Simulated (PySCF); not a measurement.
Isomers of C4H10N2OSi2, from PBE0-D3(BJ)/def2-SVP geometry optimisation, gas phase in PySCF. One conformer each, no zero-point energy, no frequencies.

Problem. Which is lowest in electronic energy at this level?
A. `Cc1cc(N([SiH3])[SiH3])on1`: A = 2141, B = 755.4, C = 567.8 MHz, dipole 2.95 D
B. `[NH2:1][Si@H:2]([O:3][SiH3:4])[n:5]1[cH:6][cH:7][cH:8][cH:9]1` with H–N1–Si2–O3 -90° and 68°, N1–Si2–O3–Si4 -48°, N1–Si2–N5–C6 -34°: A = 1874, B = 818.3, C = 627.5 MHz, dipole 2.74 D
C. `[N:1]#[C:2][CH2:3][O:4][Si@H:5]1[CH2:6][CH2:7][SiH2:8][NH:9]1` with C2–C3–O4–Si5 -135°, C3–O4–Si5–C6 160°, O4–Si5–C6–C7 139°, Si5–C6–C7–Si8 -30°, C6–C7–Si8–N9 28°, C7–Si8–N9–Si5 -15°: A = 3389, B = 517.6, C = 477.0 MHz, dipole 4.25 D
D. `[CH3:1][O:2][Si@@H:3]1[CH2:4][C@@H:5]([C:6]#[N:7])[SiH2:8][NH:9]1` with C1–O2–Si3–C4 175°, O2–Si3–C4–C5 -87°, Si3–C4–C5–C6 -165°, C4–C5–Si8–N9 30°, C5–Si8–N9–Si3 -7°: A = 2307, B = 701.6, C = 608.6 MHz, dipole 5.60 D
E. `[CH3:1][c:2]1[cH:3][n:4][cH:5][n:6]1[SiH2:7][O:8][SiH3:9]` with C5–N6–Si7–O8 -1°: A = 2358, B = 684.3, C = 539.0 MHz, dipole 3.48 D

Solution. B. That is `N[Si@H](O[SiH3])n1cccc1`, 21.0 kcal/mol below the next.

| SMILES | mapped SMILES | E (Eh) | relative (kcal/mol) | relative (kJ/mol) | dipole (D) |
| --- | --- | --- | --- | --- | --- |
| N[Si@H](O[SiH3])n1cccc1 | [NH2:1][Si@H:2]([O:3][SiH3:4])[n:5]1[cH:6][cH:7][cH:8][cH:9]1 | -921.22946 | 0.0 | 0.0 | 2.74 |
| Cc1cncn1[SiH2]O[SiH3] | [CH3:1][c:2]1[cH:3][n:4][cH:5][n:6]1[SiH2:7][O:8][SiH3:9] | -921.19603 | 21.0 | 87.8 | 3.48 |
| CO[Si@@H]1C[C@@H](C#N)[SiH2]N1 | [CH3:1][O:2][Si@@H:3]1[CH2:4][C@@H:5]([C:6]#[N:7])[SiH2:8][NH:9]1 | -921.17892 | 31.7 | 132.7 | 5.60 |
| N#CCO[Si@H]1CC[SiH2]N1 | [N:1]#[C:2][CH2:3][O:4][Si@H:5]1[CH2:6][CH2:7][SiH2:8][NH:9]1 | -921.17147 | 36.4 | 152.2 | 4.25 |
| Cc1cc(N([SiH3])[SiH3])on1 | [CH3:1][c:2]1[cH:3][c:4]([N:5]([SiH3:6])[SiH3:7])[o:8][n:9]1 | -921.08895 | 88.2 | 368.9 | 2.95 |

As drawn, the lowest has an N–H bond and an Si–O bond, which the highest lacks; the highest has an N–O linkage, which the lowest lacks.

Cost: 5 timed runs behind this (PBE0-D3(BJ)/def2-SVP geometry optimisation; inputs of 19 atoms) took 2 to 11 min of wall time each (median 3.7 min), on one thread of various Arm Neoverse processors. The hosts were shared, so the times are rough.
